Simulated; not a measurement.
Reactions of C3H3ClO, SMILES `C=CC(=O)Cl`.

Gas-phase electronic energies from the program, PBE0-D4/def2-TZVP geometries. CBS: MP2 limit from def2 TZ/QZ plus the TZ coupled-cluster correction, frozen cores. This one scheme is used for every species. Functionals use def2-TZVPP. One conformer a species, not always the lowest.

```json
{"reaction": "`C=CC(=O)Cl` + `C=CC` → `C=C(C)C(=O)Cl` + `C=C`", "PBE0-D4 (kJ/mol)": "2", "MP2/CBS(def2) (kJ/mol)": "-2", "CCSD/CBS(def2) (kJ/mol)": "1", "B97M-V (kJ/mol)": "2", "CCSD(T)/CBS(def2) (kJ/mol)": "-1"}
{"reaction": "`C=CC(=O)Cl` + `COc1ccccc1` → `COc1ccc(C(=O)Cl)cc1` + `C=C`", "PBE0-D4 (kJ/mol)": "-11", "MP2/CBS(def2) (kJ/mol)": "-11", "CCSD/CBS(def2) (kJ/mol)": "-7", "B97M-V (kJ/mol)": "-13", "CCSD(T)/CBS(def2) (kJ/mol)": "-10"}
{"reaction": "`C=CC(=O)Cl` + H₂O → `C=CC(=O)O` + HCl", "PBE0-D4 (kJ/mol)": "-42", "MP2/CBS(def2) (kJ/mol)": "-32", "CCSD/CBS(def2) (kJ/mol)": "-44", "B97M-V (kJ/mol)": "-44", "CCSD(T)/CBS(def2) (kJ/mol)": "-39"}
{"reaction": "`C=CC(=O)Cl` + `CCCCO` → `C=CC(=O)OCCCC` + HCl", "PBE0-D4 (kJ/mol)": "-55", "MP2/CBS(def2) (kJ/mol)": "-53", "CCSD/CBS(def2) (kJ/mol)": "-59", "B97M-V (kJ/mol)": "-56", "CCSD(T)/CBS(def2) (kJ/mol)": "-58"}
```

Largest T1 diagnostic: 0.015, for `C=CC(=O)Cl`.

Wall-clock times of runs on species here: PBE0-D4/def2-TZVP vibrational analysis (9 runs), 0.8 s to 4.5 min each. They ran on 2 to 4 threads of various AMD EPYC and Arm Neoverse processors (where recorded), plus one NVIDIA H100 GPU for one of the runs. Some shared hosts and GPUs; development build.
